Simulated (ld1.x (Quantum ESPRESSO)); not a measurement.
**PW91 PAW dataset for arsenic, scalar-relativistic all-electron reference.**

- Element: arsenic
- Generator: ld1.x (Quantum ESPRESSO) 7.5
- Type: PAW
- Functional: PW91
- Relativity: scalar-relativistic
- Frozen core: [Ar] 3d10
- Valence charge: 5
- Reference configuration: 4s2 4p3
- Partial waves: 4s (bound): rcut 1.30, rcutus 1.75 bohr; 4s channel at 0.5 Ry: rcut 1.30, rcutus 1.75 bohr; 4p (bound): rcut 1.30, rcutus 1.60 bohr; 4p channel at 3.1 Ry: rcut 1.30, rcutus 1.60 bohr
- Local potential: all-electron potential smoothed inside 1.60 bohr (lloc = -1)
- Core correction: Bessel-smoothed model core, default radius (core density twice the valence density)
- Augmentation charge: PSQ, radius 1.35 bohr

All-electron outer shells of the reference configuration (PW91, scalar-relativistic, ld1.x):

| shell | level (eV) | outermost node (bohr) | outermost maximum (bohr) |
| --- | --- | --- | --- |
| 3p | -133.73 | 0.22 | 0.52 |
| 3d | -40.73 | – | 0.47 |
| 4s | -14.57 | 0.73 | 1.61 |
| 4p | -5.24 | 0.78 | 1.97 |

Results:

```json
{
 "Cutoffs needed": "10 Ry and 21 Ry (the cutoffs (Ry, on a coarse ladder) from which the occupation-weighted sum of valence levels, in a spherical-Bessel basis at the reference potential, stays within 10 and 1 mRy of its value at 400 Ry)",
 "Ghost test": "no extra level below or beside the all-electron valence levels (s, p, d, f tested) (spherical-Bessel basis up to 400 Ry, 20 bohr box)",
 "Largest excitation error": "-527 meV (all-electron minus pseudo) for 4s1 4p0, out of 7 test configurations",
 "Lowest eigenvalue of the overlap operator": "0.38 (s channel)",
 "Density cutoff estimated by the generator": "151 Ry"
}
```

Generation and tests took about 1.6 s on one core of a shared server CPU.
